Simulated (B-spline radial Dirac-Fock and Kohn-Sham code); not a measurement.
Core and valence levels of No⁺

System: No⁺, configuration 1s2 2s2 2p6 3s2 3p6 3d10 4s2 4p6 4d10 4f14 5s2 5p6 5d10 5f14 6s2 6p6 6d1 (not the ground configuration); nuclear rms radius 5.8989 fm (A = 259).

Level of theory: multi-electron Dirac-Fock with separately optimised hole states, Breit and Lamb-shift corrections added in first order; a radial B-spline solver. The model has no electron correlation. Energies are counted from the vacuum level.

All terms are in eV, carry their sign (relaxation lowers the binding energy) and add up to the binding energy; ⟨r⟩ is the mean radius of the orbital in the initial state.

```tsv
subshell	−ε (Koopmans)	relaxation	Breit	self-energy	vacuum polarisation	binding energy	⟨r⟩ (bohr)
K (1s)	150394.9	-119.23	-693.38	-527.37	155.26	149210.2	0.012
L1 (2s)	29471.2	-72.82	-91.23	-93.14	27.01	29241.0	0.048
L2 (2p1/2)	28506.3	-79.54	-151.48	-13.69	4.69	28266.2	0.038
L3 (2p3/2)	22014.2	-70.98	-73.31	-8.71	-0.74	21860.4	0.050
M1 (3s)	7772.3	-43.73	-18.95	-21.90	6.44	7694.1	0.125
M2 (3p1/2)	7328.7	-45.65	-31.71	-3.85	1.25	7248.7	0.117
M3 (3p3/2)	5779.9	-40.89	-14.36	-2.46	-0.23	5721.9	0.138
M4 (3d3/2)	5098.2	-45.06	-13.47	1.20	-0.26	5040.6	0.118
M5 (3d5/2)	4807.3	-43.59	-8.97	0.49	-0.24	4755.0	0.124
N1 (4s)	2145.4	-23.24	-4.68	-6.08	1.80	2113.1	0.270
N2 (4p1/2)	1937.2	-23.56	-7.93	-0.98	0.34	1905.1	0.267
N3 (4p3/2)	1508.3	-21.00	-3.06	-0.62	-0.08	1483.6	0.305
N4 (4d3/2)	1182.5	-21.52	-2.50	0.35	-0.08	1158.8	0.298
N5 (4d5/2)	1106.9	-20.82	-1.37	0.17	-0.07	1084.8	0.309
N6 (4f5/2)	677.8	-22.09	-0.33	0.33	-0.06	655.6	0.291
N7 (4f7/2)	656.7	-21.70	0.18	0.26	-0.06	635.4	0.297
O1 (5s)	517.7	-11.42	-1.16	-1.65	0.49	503.9	0.550
O2 (5p1/2)	428.9	-11.06	-1.91	-0.24	0.09	415.8	0.566
O3 (5p3/2)	317.2	-9.36	-0.61	-0.14	-0.02	307.0	0.646
O4 (5d3/2)	185.8	-8.37	-0.38	0.09	-0.02	177.1	0.706
O5 (5d5/2)	168.8	-7.84	-0.13	0.05	-0.02	160.9	0.733
O6 (5f5/2)	21.33	-5.13	0.07	0.05	-0.01	16.31	1.016
O7 (5f7/2)	18.67	-4.78	0.13	0.04	-0.01	14.05	1.059
P1 (6s)	81.80	-3.14	-0.22	-0.34	0.10	78.20	1.230
P2 (6p1/2)	52.95	-2.68	-0.30	-0.04	0.02	49.94	1.356
P3 (6p3/2)	34.51	-1.76	-0.07	-0.01	0.00	32.67	1.648
P4,5 (6d)	8.35	-0.12	0.00	0.00	0.00	8.23	3.348
```

For the deepest level, K (1s), the Breit terms make up -0.465 % of the binding energy, QED -0.249 % and orbital relaxation -0.080 %.

Spin-orbit splittings: 2p 6405.8 eV, 3p 1526.8 eV, 3d 285.6 eV, 4p 421.5 eV, 4d 73.98 eV, 4f 20.22 eV, 5p 108.7 eV, 5d 16.26 eV.

Values without a named source are computed, but for edge energies of neutral atoms, which are taken from tables.
